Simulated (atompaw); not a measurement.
## Pseudopotential generation for curium: PAW (atompaw), LDA (PW92), scalar-relativistic.

```json
{
 "Element": "Cm",
 "Generator": "atompaw 4.2.0.5",
 "Type": "PAW",
 "Functional": "LDA (PW92)",
 "Relativity": "scalar-relativistic",
 "Frozen core": "[Xe] 4f14 5d10",
 "Valence charge": "18",
 "Reference configuration": "5f7 6s2 6p6 6d1 7s2 7p0",
 "Partial waves": "6s (bound): rc 1.60 bohr; 7s (bound): rc 2.30 bohr; 6p (bound): rc 2.60 bohr; 7p (bound, empty): rc 2.60 bohr; 6d (bound): rc 2.60 bohr; 6d channel at 3.05 Ry: rc 2.35 bohr; 5f (bound): rc 1.45 bohr; 5f channel at -0.2 Ry: rc 2.60 bohr",
 "Local potential": "troulliermartins scheme with l = 4 at 0.5 Ry, radius 1.85 bohr",
 "Core correction": "smooth core density matched at 1.55 bohr",
 "Augmentation charge": "sinc compensation charge, radius 2.30 bohr; PAW radius 2.60 bohr; waves and projectors: custom polynom vanderbiltortho"
}
```

All-electron outer shells of the reference configuration (LDA (PW92), scalar-relativistic, ld1.x):

```json
{"shell": "5p", "level (eV)": "-247.42", "outermost node (bohr)": "0.38", "outermost maximum (bohr)": "0.65"}
{"shell": "5d", "level (eV)": "-121.03", "outermost node (bohr)": "0.40", "outermost maximum (bohr)": "0.73"}
{"shell": "6s", "level (eV)": "-56.28", "outermost node (bohr)": "0.71", "outermost maximum (bohr)": "1.23"}
{"shell": "6p", "level (eV)": "-26.10", "outermost node (bohr)": "0.82", "outermost maximum (bohr)": "1.49"}
{"shell": "5f", "level (eV)": "-6.92", "outermost node (bohr)": "0.40", "outermost maximum (bohr)": "0.91"}
{"shell": "7s", "level (eV)": "-4.70", "outermost node (bohr)": "1.60", "outermost maximum (bohr)": "3.23"}
{"shell": "6d", "level (eV)": "-2.18", "outermost node (bohr)": "0.98", "outermost maximum (bohr)": "2.25"}
{"shell": "7p", "level (eV)": "-1.18", "outermost node (bohr)": "2.06", "outermost maximum (bohr)": "4.76"}
```

Q: Is a potential produced?

A: No. atompaw 4.2.0.5 stopped with "atompaw: The overlap operator has at least one negative eigenvalue!": the overlap operator built from these waves and projectors is not positive definite.

The atompaw run behind this lasted 14 s of wall time on one thread (processor not recorded).
